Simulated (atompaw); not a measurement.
## Dy (Z = 66): PAW (atompaw) pseudisation with PBE, scalar-relativistic reference atom.

dysprosium (Dy), PAW, made with atompaw 4.2.0.5 (PBE, scalar-relativistic). Core [Kr] 4d10 5s2, reference 4f10 5p6 5d0 6s1 6p0 (charge +1). Waves: 6s (bound): rc 2.90 bohr; 6s channel at -0.25 Ry: rc 2.90 bohr; 5p (bound): rc 2.60 bohr; 6p (bound, empty): rc 2.90 bohr; 5d (bound, empty): rc 2.65 bohr; 5d channel at 0.55 Ry: rc 2.90 bohr; 4f (bound): rc 0.95 bohr; 4f channel at 1.15 Ry: rc 0.95 bohr. Local part: bessel scheme, radius 2.20 bohr. Core correction: smooth core density matched at 2.55 bohr. Augmentation charge: sinc compensation charge, radius 2.55 bohr; PAW radius 2.90 bohr; waves and projectors: custom polynom gramschmidtortho.

All-electron outer shells of the reference configuration (PBE, scalar-relativistic, ld1.x):

```tsv
shell	level (eV)	outermost node (bohr)	outermost maximum (bohr)
4d	-159.43	0.26	0.53
5s	-55.41	0.63	1.16
5p	-31.83	0.67	1.33
4f	-9.54	–	0.54
6s	-8.85	1.57	3.23
5d	-6.86	0.76	2.01
6p	-5.43	1.89	4.20
```

Question: Estimate the cutoffs (Ry, on a coarse ladder) from which the occupation-weighted sum of valence levels, in a spherical-Bessel basis at the reference potential, stays within 10 and 1 mRy of its value at 400 Ry.

Answer: 230 Ry and over 300 Ry.

Question: What does a ghost test show?

Answer: Ghost state, extra bound levels that the all-electron valence spectrum of the same l lacks: s at -52.0 eV. A true bound ghost makes a file unfit for plane-wave use.

Question: Is the overlap operator S = 1 + Σ q|β⟩⟨β| positive definite (Bessel basis up to 400 Ry)?

Answer: Yes: its lowest eigenvalue is 0.39 (s channel).

Question: Which valence shell sets the plane-wave cutoff?

Answer: 4f: its level needs 230 Ry to come within 1 mRy, against 15 Ry for 5p.

The atompaw run behind this took 22 s of wall time on one thread (processor not recorded).
